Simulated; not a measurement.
Reactions of CH8AlBOSi (`CO[SiH2][BH][AlH2]`).

Gas-phase electronic energies from the program, PBE0-D4/def2-TZVP geometries. CCSD(T)/CBS adds triple-zeta CCSD(T) − MP2 to the extrapolated MP2 energy (def2 sets, frozen cores). This one scheme is used for every species, atoms too. Functionals use def2-TZVPP. B3LYP here is the variant with VWN-RPA as its local correlation; programs differ in this. No spin–orbit coupling; open shells (•) take unrestricted orbitals. Spin–orbit coupling would lower the free atoms: a little for Al, B, C, O, Si. Each species was taken in one conformer, which may not be the lowest.

| reaction | ωB97M-V (kJ/mol) | PBE0-D4 (kJ/mol) | B3LYP-D4 (kJ/mol) | ωB97X-V (kJ/mol) |
| --- | --- | --- | --- | --- |
| `CO[SiH2][BH][AlH2]` + H₂O → `O[BH][AlH2]` + `CO[SiH3]` | -146 | -133 | -144 | -143 |
| `CO[SiH2][BH][AlH2]` + `CCCS` → `CCC[S][AlH2]` + `B[SiH2]OC` | -132 | -124 | -130 | -129 |
| `CO[SiH2][BH][AlH2]` + `BO` → `CO[SiH2]BO` + `[BH2][AlH2]` | 9 | 12 | 10 | 7 |
| `CO[SiH2][BH][AlH2]` + `O[SiH2]S` → `CO[SiH2]S[SiH2]O` + `[BH2][AlH2]` | -94 | -86 | -90 | -90 |
| `CO[SiH2][BH][AlH2]` + silanol → `[AlH2][BH]O[SiH3]` + `CO[SiH3]` | -140 | -127 | -141 | -137 |
| `CO[SiH2][BH][AlH2]` → Al• + B• + C• + 8 H• + O• + Si• | 4213 | 4181 | 4208 | 4231 |
| `CO[SiH2][BH][AlH2]` + `BF` → `F[BH][AlH2]` + `B[SiH2]OC` | 29 | 31 | 29 | 26 |
| `CO[SiH2][BH][AlH2]` + `C[SiH2]O[SiH3]` → `C[SiH]([AlH2])O[SiH3]` + `B[SiH2]OC` | 5 | 0 | 0 | 0 |
| `CO[SiH2][BH][AlH2]` + H₂O → `CO[SiH2]BO` + `[AlH3]` | -170 | -156 | -168 | -167 |
| `CO[SiH2][BH][AlH2]` + `N=CS` → `[AlH2]/[N]=C\S` + `B[SiH2]OC` | -109 | -98 | -114 | -105 |

Task: Give the CCSD(T)/CBS values in the same order. (Estimate.)

Result: Computed: -137, -132, 10, -92, -136, 4204, 30, 2, -159, -106 kJ/mol.

Largest T1 diagnostic: 0.018, for Al•.

Wall-clock times of runs on species here (3 to 14 atoms): PBE0-D4/def2-TZVPP single point (21 runs), 0.2 to 6.5 s each on 2 to 4 threads, plus one NVIDIA H100 GPU for one of the runs; PBE0-D4/def2-TZVP vibrational analysis (14 runs), 0.8 s to 6.1 min each on 2 threads. They ran on various AMD EPYC, Arm Neoverse and Intel Xeon processors (where recorded). Some hosts and some GPUs were shared with other jobs. The program was a development build.
